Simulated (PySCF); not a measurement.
Series: inverted singlet-triplet and singlet-fission chromophores. Isolated molecules, 0 K electronic values unless said otherwise. Each species was relaxed from one start; no search for lower structures was made at this level. Strings in code marks are SMILES.

Computed with B3LYP-D3(BJ)/def2-SVP // PBE-D3(BJ)/def2-SVP (PySCF). All candidates: neutral, multiplicity 1. B3LYP has the VWN-RPA correlation part, as in Gaussian. 

The HOMO–LUMO gap is 2.91 eV and the HOMO comes out as -5.38 eV. The LUMO comes out as -2.47 eV.

Say which member has these values.
A) sesquifulvalene `C1=CC=CC(=C2C=CC=C2)C=C1`
B) pentalene `C1=CC2=CC=CC2=C1`
C) azulene `c1ccc2cccc-2cc1`
D) calicene `C1=CC(=C2C=C2)C=C1`

A, sesquifulvalene `C1=CC=CC(=C2C=CC=C2)C=C1`. The others give azulene `c1ccc2cccc-2cc1`: 3.28 eV, -5.44 eV, -2.16 eV; calicene `C1=CC(=C2C=C2)C=C1`: 3.77 eV, -5.23 eV, -1.45 eV; pentalene `C1=CC2=CC=CC2=C1`: 2.42 eV, -5.33 eV, -2.92 eV
